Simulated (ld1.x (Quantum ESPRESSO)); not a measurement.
**Building the PAW potential for actinium (Ac) (PBE, fully relativistic).**

```
Element                 : actinium (Ac)
Generator               : ld1.x (Quantum ESPRESSO) 7.5
Type                    : PAW
Functional              : PBE
Relativity              : fully relativistic
Frozen core             : [Xe] 4f14
Valence charge          : 21
Reference configuration : 5d10 5f0 6s2 6p6 6d1 7s1.75 7p0.25
Partial waves           : 6s (bound): rcut 2.00, rcutus 2.55 bohr; 7s (bound): rcut 2.00, rcutus 2.55 bohr; 6p (bound): rcut 2.55, rcutus 3.25 bohr; 7p (bound): rcut 2.55, rcutus 3.25 bohr; 5d (bound): rcut 1.30, rcutus 1.80 bohr; 6d (bound): rcut 1.30, rcutus 1.80 bohr; 5f (bound, empty): rcut 1.60, rcutus 2.05 bohr; 5f channel at 0.65 Ry: rcut 1.60, rcutus 2.05 bohr
Local potential         : all-electron potential smoothed inside 1.50 bohr (lloc = -1)
Core correction         : Bessel-smoothed model core inside 1.55 bohr
Augmentation charge     : BG, radius 1.20 bohr
```

Open shells are filled in proportion to 2j + 1 (rel_dist='average').

All-electron outer shells of the reference configuration (PBE, scalar-relativistic, ld1.x):

| shell | level (eV) | outermost node (bohr) | outermost maximum (bohr) |
| --- | --- | --- | --- |
| 5s | -263.13 | 0.39 | 0.68 |
| 5p | -175.48 | 0.43 | 0.75 |
| 5d | -80.47 | 0.45 | 0.86 |
| 6s | -40.93 | 0.84 | 1.45 |
| 6p | -20.45 | 0.95 | 1.75 |
| 7s | -4.15 | 1.90 | 3.76 |
| 6d | -2.50 | 1.17 | 2.65 |
| 7p | -1.35 | 2.40 | 5.20 |
| 5f | -0.28 | 0.47 | 1.27 |

What the tests gave:

```
Largest excitation error : -720 meV (all-electron minus pseudo) for 5d10 5f1 6s2 6p6 6d1 7s0 7p0, out of 7 test configurations
```

The ghost test of this file was not conclusive.

Generation and tests took about 5.4 s on one core of a shared server CPU.
